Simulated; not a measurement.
Species: Db II. Configuration: [Rn] 5f14 6d2 7s2. All-electron calculation, Dirac Kohn-Sham, PBE, spin-unpolarised, spherical densities, point nucleus; open shells are shared between the two j in proportion to 2j + 1; speed of light set to 411.108 atomic units (3 times the physical value, a model run). Program: a radial shooting solver on a logarithmic mesh with Libxc functionals.

Spin-orbit splittings of the eigenvalues, e(l+1/2) - e(l-1/2), with zeta = 2 splitting/(2l+1) and mean radii in bohr:

| shell | occ. | splitting (eV) | zeta (eV) | <r> j=l-1/2 | <r> j=l+1/2 |
|---|---|---|---|---|---|
| 2p | 6 | 551.0 | 367.4 | 0.04904 | 0.05018 |
| 3p | 6 | 128.5 | 85.64 | 0.1369 | 0.1388 |
| 3d | 10 | 35.34 | 14.14 | 0.1195 | 0.1202 |
| 4p | 6 | 35.38 | 23.59 | 0.3003 | 0.3039 |
| 4d | 10 | 9.055 | 3.622 | 0.2961 | 0.2972 |
| 4f | 14 | 2.880 | 0.8230 | 0.2769 | 0.2775 |
| 5p | 6 | 9.400 | 6.267 | 0.6220 | 0.6297 |
| 5d | 10 | 2.079 | 0.8317 | 0.6772 | 0.6801 |
| 5f | 14 | 0.4202 | 0.1201 | 0.8492 | 0.8517 |
| 6p | 6 | 1.484 | 0.9893 | 1.482 | 1.506 |
| 6d | 2 | 0.1682 | 0.06726 | 2.135 | 2.150 |

Run time: the calculation behind this took 0.19 s (wall time) on one thread (processor not recorded).
